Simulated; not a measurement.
Program: an electronic-structure code.

Input:

```yaml
crystal:
  periodic: [false, false, false]
  atoms:
    - { symbol: In, position_ang: [0.14338, -0.513354, 0.087897] }
    - { symbol: Cl, position_ang: [-0.283431, -1.900863, 1.938169] }
    - { symbol: O, position_ang: [1.886275, -0.591253, -0.809846] }
    - { symbol: H, position_ang: [2.565883, -1.131422, -0.437748] }
    - { symbol: O, position_ang: [-1.333804, 0.557206, -0.659335] }
    - { symbol: H, position_ang: [-2.211869, 0.406275, -0.34538] }
    - { symbol: Si, position_ang: [-0.08708, 3.025943, 1.054662] }
    - { symbol: H, position_ang: [0.638744, 3.970679, 1.932489] }
    - { symbol: H, position_ang: [0.032052, 3.439283, -0.354212] }
    - { symbol: H, position_ang: [-1.492238, 2.913451, 1.490708] }
    - { symbol: H, position_ang: [0.57869, 1.697055, 1.237598] }
basis:
  gaussian: { orbitals: def2-SVP }
hamiltonian:
  xc: hf
neb:
  order_check: false
  images: 5
  f_tol: 0.05
  max_iterations: 8
  spring: 0.5
  final_atoms:
    - { symbol: In, position: [-0.17247376, 0.90680414, -0.05798394] }
    - { symbol: Cl, position: [0.32965234, -0.80886189, 2.60438837] }
    - { symbol: O, position: [1.4705593, -0.29782548, -0.05774403] }
    - { symbol: H, position: [1.70909266, -0.83666488, -0.79652831] }
    - { symbol: O, position: [-1.63682834, 0.07647201, -1.10603146] }
    - { symbol: H, position: [-1.62336308, -0.83739532, -1.34082641] }
    - { symbol: Si, position: [-0.1891914, 3.29441238, 0.93699378] }
    - { symbol: H, position: [0.9293587, 3.44329938, 1.89390602] }
    - { symbol: H, position: [-0.04007609, 4.29119875, -0.14870585] }
    - { symbol: H, position: [-1.47624165, 3.51798814, 1.63244198] }
    - { symbol: H, position: [1.13611331, -0.87642723, 1.57509185] }
  initial_path: idpp
```

Run as:

```bash
$ dft run input.yaml --threads 2 --pin off --max-ram 3072MiB --backend cpu --events-out ev --progress --plain --runs-dir out
```

**Question.** What does the program answer?

**Answer.** The input was rejected before any iteration.

```
Error: 11 input errors — fix all and re-run
  1. invalid value for `neb.final_atoms`: atom 0 takes position alone, and under basis.gaussian position_ang alone
  2. invalid value for `neb.final_atoms`: atom 1 takes position alone, and under basis.gaussian position_ang alone
  3. invalid value for `neb.final_atoms`: atom 2 takes position alone, and under basis.gaussian position_ang alone
  4. invalid value for `neb.final_atoms`: atom 3 takes position alone, and under basis.gaussian position_ang alone
  5. invalid value for `neb.final_atoms`: atom 4 takes position alone, and under basis.gaussian position_ang alone
  6. invalid value for `neb.final_atoms`: atom 5 takes position alone, and under basis.gaussian position_ang alone
  7. invalid value for `neb.final_atoms`: atom 6 takes position alone, and under basis.gaussian position_ang alone
  8. invalid value for `neb.final_atoms`: atom 7 takes position alone, and under basis.gaussian position_ang alone
  9. invalid value for `neb.final_atoms`: atom 8 takes position alone, and under basis.gaussian position_ang alone
 10. invalid value for `neb.final_atoms`: atom 9 takes position alone, and under basis.gaussian position_ang alone
 11. invalid value for `neb.final_atoms`: atom 10 takes position alone, and under basis.gaussian position_ang alone
```

Run time: the run behind this (11 atoms in its input) lasted 0.02 s of wall time on 2 threads of Intel Xeon 6975P-C (Granite Rapids). The host was shared with other jobs. The program was a development build.
